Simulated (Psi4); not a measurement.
**Nuclear repulsion and electron count by hand**

System: lithium fluoride (FLi), singlet, at a GFN2-xTB geometry (such geometries of metal compounds can be far from the true shape). Level: R2SCAN/cc-pVDZ in Psi4 1.11. Sums are taken with unrounded values, so a last digit can differ.

Coordinates (Å):

```
atom        x        y         z
----  -------  -------  --------
Li1   0.00000  0.00000  -1.14043
F2    0.00000  0.00000   0.38014
```

Problem. Work out the nuclear repulsion energy and the numbers of alpha and beta electrons.

Solution. In atomic units each pair adds Z_i Z_j / r_ij, with r in bohr (1 bohr = 0.529177 Å).
| pair | r (Å) | r (bohr) | Z_i Z_j | term (Eh) |
|---|---|---|---|---|
| Li1-F2 | 1.5206 | 2.8735 | 27 | 9.3963 |
The sum is 9.3963 Eh; Psi4 gives 9.3963 Eh. The atomic numbers add up to 12, so at charge +0 there are 12 electrons; multiplicity 1 means 0 unpaired, so 6 alpha and 6 beta.
